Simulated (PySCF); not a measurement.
PySCF input for Cu(F) anion (CuF), SMILES [F][Cu] (connectivity only; charge and spin as stated), charge -1, multiplicity 2, M06-2X/def2-TZVPD. The structure is a stationary point at PBE-D3(BJ)/def2-TZVPD. The spin state was assumed, not searched.

```python
import numpy as np
from pyscf import gto, scf, dft, lo
from pyscf.data import radii
from pyscf.prop.polarizability import uks as pol

mol = gto.M(
    atom='''
    Cu    0.00000000    0.00000000   -0.44209255
    F     0.00000000    0.00000000    1.42452045
    ''',
    basis='def2-TZVPD',
    charge=-1,
    spin=1,
    max_memory=1600,
    verbose=4,
)
mf = dft.UKS(mol, xc='m06-2x').density_fit(auxbasis='def2-universal-jkfit')
mf.grids.level = 4
mf.conv_tol = 1e-10
mf.max_cycle = 100
mf.kernel()
fine, coarse = mf.grids, dft.Grids(mol).set(level=1).build(with_non0tab=True)
for _ in range(3):  # follow internal instabilities
    mf.grids = coarse
    mo, _, stable, _ = mf.stability(return_status=True, nroots=4)
    mf.grids = fine
    if stable:
        break
    mf.kernel(mf.make_rdm1(mo, mf.mo_occ))
mf.analyze()

dm = mf.make_rdm1()
dma, dmb = (dm[0], dm[1]) if dm.ndim == 3 else (dm / 2, dm / 2)
S, Zs, sl = mol.intor('int1e_ovlp'), mol.atom_charges(), mol.aoslice_by_atom()[:, 2:]
def atom_sum(d, blocks=sl):
    return np.array([d[p0:p1].sum() for p0, p1 in blocks])
pop = {'Mulliken': (atom_sum(np.diag(dma @ S)), atom_sum(np.diag(dmb @ S)))}
for name, c in (('lowdin', lo.orth_ao(mol, 'lowdin', pre_orth_ao=None)), ('meta_lowdin', lo.orth_ao(mol, 'meta_lowdin'))):
    c = S @ c
    pop[name] = (atom_sum(np.diag(c.T @ dma @ c)), atom_sum(np.diag(c.T @ dmb @ c)))

for name, (a, b) in pop.items():
    print(name, 'charges', (Zs - a - b).round(4), 'spin', (a - b).round(4))
PS, RS = (dma + dmb) @ S, (dma - dmb) @ S
mayer = np.array([[(PS[a:b, c:d] * PS[c:d, a:b].T + RS[a:b, c:d] * RS[c:d, a:b].T).sum() for c, d in sl] for a, b in sl])
c = S @ lo.orth_ao(mol, 'lowdin', pre_orth_ao=None)
wa, wb = c.T @ dma @ c, c.T @ dmb @ c
wiberg = np.array([[2 * (wa[a:b, e:f]**2 + wb[a:b, e:f]**2).sum() for e, f in sl] for a, b in sl])
for i in range(mol.natm):
    for j in range(i):
        if max(mayer[i, j], wiberg[i, j]) > 0.1:
            print(f'bond order {mol.atom_symbol(j)}{j + 1}-{mol.atom_symbol(i)}{i + 1}: Mayer {mayer[i, j]:.3f}, Wiberg (Lowdin) {wiberg[i, j]:.3f}')
# multipoles about the centre of nuclear charge
Zn = np.array([gto.charge(mol.atom_pure_symbol(i)) for i in range(mol.natm)])
O = Zn @ mol.atom_coords() / Zn.sum()
R = mol.atom_coords() - O
with mol.with_common_orig(O):
    r, rr = mol.intor('int1e_r'), mol.intor('int1e_rr').reshape(3, 3, mol.nao, mol.nao)
dip = (Zs @ R - np.einsum('xij,ij->x', r, dma + dmb)) * 2.541746473
q2 = np.einsum('a,ax,ay->xy', Zs, R, R) - np.einsum('xyij,ij->xy', rr, dma + dmb)
quad = (1.5 * q2 - 0.5 * np.trace(q2) * np.eye(3)) * 1.3450342
print('dipole / D', dip.round(4), 'traceless quadrupole (Buckingham) / D A', quad.round(4))
# charges fitted to the electrostatic potential on shells of 1.4 to 2.0 van der Waals radii
rv = radii.VDW[Zn]
leb = dft.LebedevGrid.MakeAngularGrid(50)[:, :3]
pts = np.vstack([p for s in (1.4, 1.6, 1.8, 2.0) for i in range(mol.natm) for p in [mol.atom_coord(i) + s * rv[i] * leb]
                 for p in [p[(np.linalg.norm(p[:, None] - mol.atom_coords(), axis=2) >= s * rv - 1e-6).all(1)]]])
A = 1 / np.linalg.norm(pts[:, None] - mol.atom_coords(), axis=2)
V = A @ Zs - np.hstack([np.einsum('gij,ij->g', mol.intor('int1e_grids', grids=p), dma + dmb) for p in np.array_split(pts, 40)])
n = mol.natm
esp = np.linalg.solve(np.block([[A.T @ A, np.ones((n, 1))], [np.ones((1, n)), np.zeros((1, 1))]]), np.r_[A.T @ V, mol.charge])[:n]
print('ESP charges', esp.round(4))
p = pol.Polarizability(mf)
p.max_cycle_cphf = 60
try:
    alpha = p.polarizability()
except RuntimeError as err:
    print('polarisability failed:', err)
```

Output:

```
PySCF version 2.14.0

[INPUT] verbose = 4
[INPUT] num. atoms = 2
[INPUT] num. electrons = 39
[INPUT] charge = -1
[INPUT] spin (= nelec alpha-beta = 2S) = 1
[INPUT] symmetry False subgroup None
[INPUT] Mole.unit = angstrom
[INPUT] Symbol           X                Y                Z      unit          X                Y                Z       unit  Magmom
[INPUT]  1 Cu     0.000000000000   0.000000000000  -0.442092550000 AA    0.000000000000   0.000000000000  -0.835433841211 Bohr   0.0
[INPUT]  2 F      0.000000000000   0.000000000000   1.424520450000 AA    0.000000000000   0.000000000000   2.691953509342 Bohr   0.0

nuclear repulsion = 73.9924408809539
number of shells = 30
number of NR pGTOs = 150
number of NR cGTOs = 88
basis = def2-TZVPD
ecp = {}


[settings echo left out]
init E= -1739.76194170855
  alpha nocc = 20  HOMO = -0.10736319713579  LUMO = 0.0132140877319785
  beta  nocc = 19  HOMO = -0.202629726231034  LUMO = -0.10736319713579

WARN: HOMO -0.10736319713579 >= LUMO -0.10736319713579

cycle= 1 E= -1740.06776105299  delta_E= -0.306  |g|= 1.25  |ddm|= 0.973
  alpha nocc = 20  HOMO = 0.0269521807123052  LUMO = 0.134595349405295
  beta  nocc = 19  HOMO = 0.0263586021792308  LUMO = 0.0739464140856825
  HOMO = 0.0269521807123  LUMO = 0.0739464140857  gap/eV = 1.27878
cycle= 2 E= -1739.32863369394  delta_E= 0.739  |g|= 2.35  |ddm|= 1.06
  alpha nocc = 20  HOMO = 0.00867449485555483  LUMO = 0.141269250017859
  beta  nocc = 19  HOMO = -0.105662295242837  LUMO = 0.0950082403226451
  HOMO = 0.00867449485555  LUMO = 0.0950082403226  gap/eV = 2.34926
cycle= 3 E= -1740.36499566354  delta_E= -1.04  |g|= 0.111  |ddm|= 0.736
  alpha nocc = 20  HOMO = 0.0071875311992784  LUMO = 0.13646439786575
  beta  nocc = 19  HOMO = -0.0865965916193414  LUMO = 0.0903580304962134
  HOMO = 0.00718753119928  LUMO = 0.0903580304962  gap/eV = 2.26318
cycle= 4 E= -1740.36555215804  delta_E= -0.000556  |g|= 0.134  |ddm|= 0.154
  alpha nocc = 20  HOMO = 0.00371571592443587  LUMO = 0.132948430779372
  beta  nocc = 19  HOMO = -0.101387135900079  LUMO = 0.0811411330039817
  HOMO = 0.00371571592444  LUMO = 0.081141133004  gap/eV = 2.10685
cycle= 5 E= -1740.36981752059  delta_E= -0.00427  |g|= 0.0202  |ddm|= 0.0591
  alpha nocc = 20  HOMO = 0.00217034379512882  LUMO = 0.131642913821988
  beta  nocc = 19  HOMO = -0.108030761533331  LUMO = 0.0747985344844383
  HOMO = 0.00217034379513  LUMO = 0.0747985344844  gap/eV = 1.97631
cycle= 6 E= -1740.37009644049  delta_E= -0.000279  |g|= 0.00427  |ddm|= 0.0595
  alpha nocc = 20  HOMO = 0.00226386019399172  LUMO = 0.133913851697579
  beta  nocc = 19  HOMO = -0.107480791303153  LUMO = 0.0776070816261485
  HOMO = 0.00226386019399  LUMO = 0.0776070816261  gap/eV = 2.05019
cycle= 7 E= -1740.37015759298  delta_E= -6.12e-05  |g|= 0.00323  |ddm|= 0.0388
  alpha nocc = 20  HOMO = 0.00219924023333107  LUMO = 0.13484672450579
  beta  nocc = 19  HOMO = -0.107029651099648  LUMO = 0.0793816452781848
  HOMO = 0.00219924023333  LUMO = 0.0793816452782  gap/eV = 2.10024
cycle= 8 E= -1740.37017079639  delta_E= -1.32e-05  |g|= 0.00126  |ddm|= 0.00926
  alpha nocc = 20  HOMO = 0.00217173999465103  LUMO = 0.135270112625687
  beta  nocc = 19  HOMO = -0.106032518884689  LUMO = 0.0804105257162249
  HOMO = 0.00217173999465  LUMO = 0.0804105257162  gap/eV = 2.12899
cycle= 9 E= -1740.37017708433  delta_E= -6.29e-06  |g|= 0.000787  |ddm|= 0.00795
  alpha nocc = 20  HOMO = 0.00210655059801468  LUMO = 0.135115253931811
  beta  nocc = 19  HOMO = -0.105547364626123  LUMO = 0.0803083158587729
  HOMO = 0.00210655059801  LUMO = 0.0803083158588  gap/eV = 2.12798
cycle= 10 E= -1740.37017848712  delta_E= -1.4e-06  |g|= 0.000133  |ddm|= 0.00532
  alpha nocc = 20  HOMO = 0.00208678060697309  LUMO = 0.134943458909938
  beta  nocc = 19  HOMO = -0.105400950423613  LUMO = 0.0796309081782497
  HOMO = 0.00208678060697  LUMO = 0.0796309081782  gap/eV = 2.11008
cycle= 11 E= -1740.37017855586  delta_E= -6.87e-08  |g|= 3.4e-05  |ddm|= 0.0013
  alpha nocc = 20  HOMO = 0.00208215630051711  LUMO = 0.134896210629862
  beta  nocc = 19  HOMO = -0.105383392725827  LUMO = 0.0795502455322279
  HOMO = 0.00208215630052  LUMO = 0.0795502455322  gap/eV = 2.10801
cycle= 12 E= -1740.37017855838  delta_E= -2.51e-09  |g|= 1e-05  |ddm|= 0.000154
  alpha nocc = 20  HOMO = 0.00208185167564068  LUMO = 0.134897046439747
  beta  nocc = 19  HOMO = -0.105386201172596  LUMO = 0.0795567184974631
  HOMO = 0.00208185167564  LUMO = 0.0795567184975  gap/eV = 2.10820
cycle= 13 E= -1740.37017855848  delta_E= -1.06e-10  |g|= 4.75e-06  |ddm|= 3.82e-05
  alpha nocc = 20  HOMO = 0.00208219352830952  LUMO = 0.134898479925585
  beta  nocc = 19  HOMO = -0.105385953833931  LUMO = 0.0795611800442111
  HOMO = 0.00208219352831  LUMO = 0.0795611800442  gap/eV = 2.10831
cycle= 14 E= -1740.37017855849  delta_E= -1.14e-11  |g|= 1.98e-06  |ddm|= 7.84e-06
  alpha nocc = 20  HOMO = 0.00208222788283052  LUMO = 0.134899120315112
  beta  nocc = 19  HOMO = -0.105385538753822  LUMO = 0.0795612711858018
[...]

 ** Mulliken spin pop alpha/beta on meta-lowdin orthogonal AOs **
 ** Mulliken Spin Density (per AO)  **
spin_pop of  0 Cu 1s        0.00000
spin_pop of  0 Cu 2s        0.00000
spin_pop of  0 Cu 3s        0.00003
spin_pop of  0 Cu 4s        0.65127
spin_pop of  0 Cu 5s        0.04288
spin_pop of  0 Cu 6s        0.00007
spin_pop of  0 Cu 2px      -0.00000
spin_pop of  0 Cu 2py      -0.00000
spin_pop of  0 Cu 2pz      -0.00000
spin_pop of  0 Cu 3px       0.00002
spin_pop of  0 Cu 3py       0.00002
spin_pop of  0 Cu 3pz      -0.00001
spin_pop of  0 Cu 4px       0.00029
spin_pop of  0 Cu 4py       0.00029
spin_pop of  0 Cu 4pz       0.07698
spin_pop of  0 Cu 5px      -0.00003
spin_pop of  0 Cu 5py      -0.00003
spin_pop of  0 Cu 5pz       0.01055
spin_pop of  0 Cu 6px      -0.00005
spin_pop of  0 Cu 6py      -0.00005
spin_pop of  0 Cu 6pz       0.02829
spin_pop of  0 Cu 3dxy      0.00045
spin_pop of  0 Cu 3dyz     -0.00013
spin_pop of  0 Cu 3dz^2     0.07686
spin_pop of  0 Cu 3dxz     -0.00013
spin_pop of  0 Cu 3dx2-y2    0.00045
spin_pop of  0 Cu 4dxy     -0.00026
spin_pop of  0 Cu 4dyz     -0.00003
spin_pop of  0 Cu 4dz^2     0.00144
spin_pop of  0 Cu 4dxz     -0.00003
spin_pop of  0 Cu 4dx2-y2   -0.00026
spin_pop of  0 Cu 5dxy     -0.00015
spin_pop of  0 Cu 5dyz     -0.00009
spin_pop of  0 Cu 5dz^2     0.00191
spin_pop of  0 Cu 5dxz     -0.00009
spin_pop of  0 Cu 5dx2-y2   -0.00015
spin_pop of  0 Cu 6dxy     -0.00004
spin_pop of  0 Cu 6dyz     -0.00004
spin_pop of  0 Cu 6dz^2     0.00038
spin_pop of  0 Cu 6dxz     -0.00004
spin_pop of  0 Cu 6dx2-y2   -0.00004
spin_pop of  0 Cu 4f-3     -0.00000
spin_pop of  0 Cu 4f-2      0.00000
spin_pop of  0 Cu 4f-1      0.00000
spin_pop of  0 Cu 4f+0      0.00000
spin_pop of  0 Cu 4f+1      0.00000
spin_pop of  0 Cu 4f+2      0.00000
spin_pop of  0 Cu 4f+3     -0.00000
spin_pop of  1 F 1s       -0.00000
spin_pop of  1 F 2s        0.01618
spin_pop of  1 F 3s        0.02448
spin_pop of  1 F 4s        0.00708
spin_pop of  1 F 5s        0.00061
spin_pop of  1 F 6s        0.00001
spin_pop of  1 F 2px       0.00084
spin_pop of  1 F 2py       0.00084
spin_pop of  1 F 2pz       0.04757
spin_pop of  1 F 3px      -0.00079
spin_pop of  1 F 3py      -0.00079
spin_pop of  1 F 3pz       0.01019
spin_pop of  1 F 4px      -0.00004
spin_pop of  1 F 4py      -0.00004
spin_pop of  1 F 4pz       0.00008
spin_pop of  1 F 5px       0.00003
spin_pop of  1 F 5py       0.00003
spin_pop of  1 F 5pz       0.00300
spin_pop of  1 F 3dxy     -0.00000
spin_pop of  1 F 3dyz     -0.00000
spin_pop of  1 F 3dz^2     0.00008
spin_pop of  1 F 3dxz     -0.00000
spin_pop of  1 F 3dx2-y2   -0.00000
spin_pop of  1 F 4dxy     -0.00000
spin_pop of  1 F 4dyz     -0.00000
spin_pop of  1 F 4dz^2     0.00008
spin_pop of  1 F 4dxz     -0.00000
spin_pop of  1 F 4dx2-y2   -0.00000
spin_pop of  1 F 5dxy     -0.00000
spin_pop of  1 F 5dyz      0.00001
spin_pop of  1 F 5dz^2    -0.00001
spin_pop of  1 F 5dxz      0.00001
spin_pop of  1 F 5dx2-y2   -0.00000
spin_pop of  1 F 4f-3      0.00000
spin_pop of  1 F 4f-2     -0.00000
spin_pop of  1 F 4f-1      0.00000
spin_pop of  1 F 4f+0      0.00000
spin_pop of  1 F 4f+1      0.00000
spin_pop of  1 F 4f+2     -0.00000
spin_pop of  1 F 4f+3      0.00000
 ** Mulliken Spin Density (per atom)  **
spin density of  0 Cu =      0.89056
spin density of  1 F =      0.10944
 ** Mulliken pop alpha/beta on meta-lowdin orthogonal AOs **
 ** Mulliken pop       alpha | beta **
pop of  0 Cu 1s        0.99999 | 0.99999
pop of  0 Cu 2s        0.99988 | 0.99988
pop of  0 Cu 3s        0.99945 | 0.99943
pop of  0 Cu 4s        0.82820 | 0.17692
pop of  0 Cu 5s        0.04381 | 0.00093
pop of  0 Cu 6s        0.00066 | 0.00060
pop of  0 Cu 2px       0.99999 | 0.99999
pop of  0 Cu 2py       0.99999 | 0.99999
pop of  0 Cu 2pz       0.99999 | 0.99999
pop of  0 Cu 3px       0.99991 | 0.99989
pop of  0 Cu 3py       0.99991 | 0.99989
pop of  0 Cu 3pz       0.99993 | 0.99994
pop of  0 Cu 4px       0.00402 | 0.00373
pop of  0 Cu 4py       0.00402 | 0.00373
pop of  0 Cu 4pz       0.08134 | 0.00436
pop of  0 Cu 5px       0.00025 | 0.00028
pop of  0 Cu 5py       0.00025 | 0.00028
pop of  0 Cu 5pz       0.01076 | 0.00021
pop of  0 Cu 6px       0.00007 | 0.00012
pop of  0 Cu 6py       0.00007 | 0.00012
pop of  0 Cu 6pz       0.02879 | 0.00050
pop of  0 Cu 3dxy      0.99914 | 0.99869
pop of  0 Cu 3dyz      0.99764 | 0.99777
pop of  0 Cu 3dz^2     0.98299 | 0.90614
pop of  0 Cu 3dxz      0.99764 | 0.99777
pop of  0 Cu 3dx2-y2    0.99914 | 0.99869
pop of  0 Cu 4dxy      0.00043 | 0.00068
pop of  0 Cu 4dyz      0.00064 | 0.00067
pop of  0 Cu 4dz^2     0.00310 | 0.00166
pop of  0 Cu 4dxz      0.00064 | 0.00067
pop of  0 Cu 4dx2-y2    0.00043 | 0.00068
pop of  0 Cu 5dxy      0.00041 | 0.00056
pop of  0 Cu 5dyz      0.00049 | 0.00058
pop of  0 Cu 5dz^2     0.00326 | 0.00135
pop of  0 Cu 5dxz      0.00049 | 0.00058
pop of  0 Cu 5dx2-y2    0.00041 | 0.00056
pop of  0 Cu 6dxy      0.00001 | 0.00004
pop of  0 Cu 6dyz      0.00007 | 0.00011
pop of  0 Cu 6dz^2     0.00108 | 0.00070
pop of  0 Cu 6dxz      0.00007 | 0.00011
pop of  0 Cu 6dx2-y2    0.00001 | 0.00004
pop of  0 Cu 4f-3      0.00000 | 0.00000
pop of  0 Cu 4f-2      0.00000 | 0.00000
pop of  0 Cu 4f-1      0.00001 | 0.00001
pop of  0 Cu 4f+0      0.00001 | 0.00001
pop of  0 Cu 4f+1      0.00001 | 0.00001
pop of  0 Cu 4f+2      0.00000 | 0.00000
pop of  0 Cu 4f+3      0.00000 | 0.00000
pop of  1 F 1s        0.99999 | 0.99999
pop of  1 F 2s        0.99102 | 0.97484
pop of  1 F 3s        0.02555 | 0.00107
pop of  1 F 4s        0.00714 | 0.00007
pop of  1 F 5s        0.00073 | 0.00011
pop of  1 F 6s        0.00012 | 0.00011
pop of  1 F 2px       0.98936 | 0.98851
pop of  1 F 2py       0.98936 | 0.98851
pop of  1 F 2pz       0.97232 | 0.92474
pop of  1 F 3px       0.00690 | 0.00770
pop of  1 F 3py       0.00690 | 0.00770
pop of  1 F 3pz       0.01525 | 0.00506
pop of  1 F 4px       0.00008 | 0.00013
pop of  1 F 4py       0.00008 | 0.00013
pop of  1 F 4pz       0.00030 | 0.00022
pop of  1 F 5px       0.00011 | 0.00008
pop of  1 F 5py       0.00011 | 0.00008
pop of  1 F 5pz       0.00350 | 0.00050
pop of  1 F 3dxy      0.00000 | 0.00000
pop of  1 F 3dyz      0.00021 | 0.00021
pop of  1 F 3dz^2     0.00057 | 0.00049
pop of  1 F 3dxz      0.00021 | 0.00021
pop of  1 F 3dx2-y2    0.00000 | 0.00000
pop of  1 F 4dxy      0.00001 | 0.00001
pop of  1 F 4dyz      0.00014 | 0.00014
pop of  1 F 4dz^2     0.00023 | 0.00015
pop of  1 F 4dxz      0.00014 | 0.00014
pop of  1 F 4dx2-y2    0.00001 | 0.00001
pop of  1 F 5dxy      0.00001 | 0.00001
pop of  1 F 5dyz      0.00011 | 0.00009
pop of  1 F 5dz^2     0.00003 | 0.00004
pop of  1 F 5dxz      0.00011 | 0.00009
pop of  1 F 5dx2-y2    0.00001 | 0.00001
pop of  1 F 4f-3      0.00000 | 0.00000
pop of  1 F 4f-2      0.00000 | 0.00000
pop of  1 F 4f-1      0.00000 | 0.00000
pop of  1 F 4f+0      0.00001 | 0.00001
pop of  1 F 4f+1      0.00000 | 0.00000
pop of  1 F 4f+2      0.00000 | 0.00000
pop of  1 F 4f+3      0.00000 | 0.00000
In total            20.00000 | 19.00000
 [note: PySCF takes these on meta-Lowdin orbitals]
 ** Mulliken atomic charges   ( Nelec_alpha | Nelec_beta ) **
charge of  0Cu =     -0.08823  (    14.98940     14.09883 )
charge of  1F =     -0.91177  (     5.01060      4.90117 )

WARN: System has nonzero charge -1; the dipole moment is origin-dependent.
Location of origin: [0. 0. 0.]

Dipole moment(X, Y, Z, Debye): -0.00000, -0.00000, -0.35813
Mulliken charges [-0.253 -0.747] spin [ 1.0821 -0.0821]
lowdin charges [-0.2409 -0.7591] spin [0.9199 0.0801]
meta_lowdin charges [-0.0882 -0.9118] spin [0.8906 0.1094]
bond order Cu1-F2: Mayer 0.027, Wiberg (Lowdin) 1.157
dipole / D [-0.     -0.     -0.3581] traceless quadrupole (Buckingham) / D A [[  6.57     0.       0.    ]
 [  0.       6.57     0.    ]
 [  0.       0.     -13.1399]]
ESP charges [-0.4398 -0.5602]
Isotropic polarizability 98.812183867
Polarizability anisotropy 42.0966506487
```

The run converged.

Cost: around 60 core-seconds (rough).
